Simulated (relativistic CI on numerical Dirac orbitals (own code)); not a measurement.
## Calculated levels, Db⁵²⁺

Calculated at this level of theory: Dirac-Coulomb-Breit CI, separate exchange-only KLI orbitals for each configuration, model QED (radiative potential, 1s self-energy scaled to tabulated hydrogen-like ionisation energies), unscaled Slater integrals (own radial code, finite nucleus).

Configuration list (outside the closed core [Ar] 3d10 4p6 4d10): 4s²4f⁷, 4s²4f⁶5s, 4s²4f⁵5s², 4s4f⁸, 4f⁹, 4f⁷5s². Levels of other configurations are missing.

The lowest level is 4s²4f⁷ ⁴D°7/2, with 21 % of that term; Hund's rules for 4s²4f⁷ give ⁸S° with J = 7/2, of which the calculation keeps J, while another term leads.

```tsv
No.	Configuration	Term	J	E (cm⁻¹)	%	Lifetime (s)
1	4s²4f⁷	⁴D°	7/2	0	21	
2	4s²4f⁷	⁶P°	7/2	165535	24	4.40e-06
3	4s²4f⁷	⁴H°	9/2	225490	23	5.76e-06
4	4s²4f⁷	⁴F°	5/2	226384	20	2.88e-06
5	4s²4f⁷	⁴K°	17/2	238763	29	
6	4s²4f⁷	²H°	11/2	262341	20	1.39e-03
7	4s²4f⁷	⁴D°	7/2	262954	16	3.26e-05
8	4s²4f⁷	²I°	13/2	269220	23	2.72e-01
9	4s²4f⁷	⁴S°	3/2	279427	20	3.17e-04
10	4s²4f⁷	²G°	9/2	284247	18	5.37e-05
11	4s²4f⁷	⁴I°	15/2	294169	21	5.56e-04
12	4s²4f⁷	⁴H°	11/2	317188	20	3.46e-04
13	4s²4f⁷	⁴D°	5/2	322189	20	3.08e-05
14	4s²4f⁷	⁴H°	13/2	334988	20	7.51e-04
15	4s²4f⁷	⁴F°	7/2	344678	21	3.01e-05
16	4s²4f⁷	⁴D°	3/2	357440	31	7.07e-05
17	4s²4f⁷	⁸S°	7/2	374751	29	1.98e-06
18	4s²4f⁷	⁴D°	1/2	379258	59	2.03e-03
19	4s²4f⁷	²G°	9/2	381631	22	1.75e-04
20	4s²4f⁷	⁶D°	9/2	420134	26	2.90e-06
21	4s²4f⁷	⁶I°	17/2	430213	34	4.28e-06
22	4s²4f⁷	⁴G°	5/2	435869	24	3.58e-06
23	4s²4f⁷	⁶I°	11/2	441730	37	4.26e-06
24	4s²4f⁷	⁶P°	5/2	441873	22	3.06e-06
25	4s²4f⁷	⁶D°	7/2	451775	27	3.01e-06
26	4s²4f⁷	⁶I°	15/2	452874	33	5.64e-06
27	4s²4f⁷	⁶I°	13/2	454888	39	5.98e-06
28	4s²4f⁷	²O°	23/2	464634	44	
29	4s²4f⁷	⁴N°	19/2	466439	31	1.01e-05
30	4s²4f⁷	⁶D°	3/2	467873	17	2.02e-06
31	4s²4f⁷	⁶D°	1/2	478730	49	3.20e-06
32	4s²4f⁷	⁴H°	13/2	481280	30	4.50e-06
33	4s²4f⁷	⁴G°	9/2	485390	23	4.40e-06
34	4s²4f⁷	⁴K°	11/2	485589	24	2.99e-06
35	4s²4f⁷	⁶G°	7/2	487211	29	2.05e-06
36	4s²4f⁷	⁴N°	21/2	489852	29	3.69e-03
37	4s²4f⁷	⁶P°	3/2	495638	31	3.91e-06
38	4s²4f⁷	⁴L°	15/2	498342	30	5.59e-06
39	4s²4f⁷	⁴H°	11/2	501187	34	6.21e-06
40	4s²4f⁷	²F°	5/2	503424	21	4.42e-06
41	4s²4f⁷	⁶G°	9/2	510756	19	4.41e-06
42	4s²4f⁷	⁶G°	11/2	515592	22	4.11e-06
43	4s²4f⁷	⁴G°	7/2	517642	35	6.02e-06
44	4s²4f⁷	⁴K°	15/2	517712	26	5.77e-06
45	4s²4f⁷	⁶F°	5/2	520115	19	3.13e-06
46	4s²4f⁷	²I°	13/2	520704	15	6.92e-06
47	4s²4f⁷	⁴I°	15/2	521372	27	9.71e-06
48	4s²4f⁷	²H°	9/2	524944	34	9.15e-06
49	4s²4f⁷	²M°	19/2	527438	32	1.23e-04
50	4s²4f⁷	²L°	17/2	527441	34	8.45e-05
51	4s²4f⁷	²I°	13/2	533695	42	3.30e-05
52	4s²4f⁷	⁴L°	17/2	535264	36	1.12e-05
53	4s²4f⁷	⁴D°	3/2	539856	27	4.41e-06
54	4s²4f⁷	⁴H°	9/2	540335	28	4.29e-06
55	4s²4f⁷	⁴H°	11/2	541997	27	6.94e-06
56	4s²4f⁷	²I°	13/2	542658	20	8.35e-06
57	4s²4f⁷	⁴F°	7/2	546721	22	6.17e-06
58	4s²4f⁷	⁴G°	5/2	552161	42	1.77e-05
59	4s²4f⁷	⁴D°	1/2	552657	55	3.40e-05
60	4s²4f⁷	⁴D°	3/2	554209	30	5.52e-06
61	4s²4f⁷	⁴H°	7/2	557343	25	6.09e-06
62	4s²4f⁷	²I°	11/2	567116	24	8.01e-06
63	4s²4f⁷	²I°	13/2	569461	20	4.92e-06
64	4s²4f⁷	⁴D°	5/2	570202	41	7.53e-06
65	4s²4f⁷	⁴K°	15/2	572701	29	1.24e-05
66	4s²4f⁷	²G°	7/2	572991	34	5.45e-06
67	4s²4f⁷	²L°	17/2	581511	29	7.45e-05
68	4s²4f⁷	⁴G°	9/2	582634	31	1.00e-05
69	4s²4f⁷	²M°	19/2	588847	39	7.95e-05
70	4s²4f⁷	⁴G°	11/2	599007	30	9.55e-06
```

Energies count from the lowest computed level; ° marks odd parity; lifetimes are radiative, by E1, M1, E2, M2 decay to levels of this space only; some are left blank where a channel outside the calculation adds to the decay or the decay crosses a small, uncertain gap.

The mean weight of the leading LS term, summed over parents, in these 70 levels is 28 %, and that of the leading jj configuration (from the same eigenvectors) 91 %, so jj coupling describes them better and the LS labels are nominal.

At this charge energies of transitions that change n are usually good to better than 1 %, and those within a shell (Δn = 0) to a few per cent.

LS names give the leading component of a level, which can be under half, so a name can repeat, a term be missing and a line seem to break the LS rules.

Run time: the calculation behind this took 1.5 s of wall time on one thread (processor not recorded).
